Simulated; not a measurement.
Results of a calculation; reference values are marked as such.
The titanium ion Ti+, configuration [Ar] 3d2 4s1. Code: a radial shooting solver on a logarithmic mesh with Libxc functionals. Model: scalar-relativistic Kohn-Sham, PBEsol, spin-polarised, spherical densities, finite nucleus; open shells are filled with parallel spins first; Fermi nuclear charge, rms radius 3.5921 fm.

Normalised radial functions P(r) = r R(r), r in bohr:

r,2p down,3p down,3d up
0.002981,0.0032,0.0011,0.0000
0.003415,0.0041,0.0015,0.0000
0.003913,0.0053,0.0019,0.0000
0.004447,0.0067,0.0024,0.0000
0.005095,0.0087,0.0031,0.0000
0.005837,0.0113,0.0040,0.0000
0.006634,0.0143,0.0051,0.0000
0.007601,0.0185,0.0066,0.0000
0.008708,0.0239,0.0085,0.0000
0.009897,0.0303,0.0108,0.0001
0.01134,0.0390,0.0139,0.0001
0.01289,0.0493,0.0176,0.0001
0.01476,0.0632,0.0225,0.0002
0.01692,0.0808,0.0288,0.0003
0.01923,0.1015,0.0361,0.0004
0.02203,0.1289,0.0458,0.0006
0.02524,0.1630,0.0580,0.0009
0.02868,0.2025,0.0719,0.0012
0.03286,0.2536,0.0900,0.0018
0.03765,0.3158,0.1120,0.0026
0.04279,0.3857,0.1366,0.0037
0.04902,0.4735,0.1673,0.0053
0.05616,0.5761,0.2030,0.0075
0.06383,0.6866,0.2411,0.0105
0.07313,0.8184,0.2859,0.0149
0.08378,0.9632,0.3341,0.0209
0.09523,1.1083,0.3811,0.0285
0.1091,1.2667,0.4300,0.0393
0.125,1.4222,0.4741,0.0538
0.1421,1.5573,0.5069,0.0714
0.1628,1.6780,0.5267,0.0954
0.185,1.7594,0.5254,0.1238
0.2119,1.8008,0.4964,0.1609
0.2428,1.7864,0.4330,0.2061
0.276,1.7176,0.3384,0.2561
0.3162,1.5864,0.1998,0.3170
0.3622,1.4031,0.0253,0.3850
0.4117,1.1957,-0.1642,0.4535
0.4717,0.9571,-0.3794,0.5285
0.5404,0.7213,-0.5915,0.6021
0.6142,0.5200,-0.7704,0.6662
0.7036,0.3416,-0.9193,0.7234
0.8061,0.2061,-1.0095,0.7642
0.9162,0.1175,-1.0327,0.7842
1.05,0.0583,-0.9921,0.7840
1.203,0.0256,-0.8943,0.7618
1.367,0.0105,-0.7653,0.7227
1.566,0.0035,-0.6088,0.6649
1.794,0.0010,-0.4526,0.5946
2.039,0.0002,-0.3209,0.5211
2.336,0.0000,-0.2071,0.4395
2.655,0.0000,-0.1271,0.3626
3.042,0.0000,-0.0689,0.2838
3.485,0.0000,-0.0334,0.2107
3.961,0.0000,-0.0151,0.1503
4.538,0.0000,-0.0056,0.0981
5.199,0.0000,-0.0018,0.0593
5.909,0.0000,-0.0005,0.0341
6.77,0.0000,-0.0001,0.0171
7.756,0.0000,0.0000,0.0076
8.815,0.0000,0.0000,0.0031
10.1,0.0000,0.0000,0.0010

2p down: eigenvalue -450.70 eV, 0 radial nodes, <r> = 0.290 bohr, 90 % of the charge inside 0.477 bohr. 3p down: eigenvalue -44.868 eV, 1 radial node at r = 0.369 bohr, <r> = 1.09 bohr, 90 % of the charge inside 1.67 bohr. 3d up: eigenvalue -12.128 eV, 0 radial nodes, <r> = 1.51 bohr, 90 % of the charge inside 2.64 bohr.

The run behind this took 0.18 s of wall time on one thread (processor not recorded).
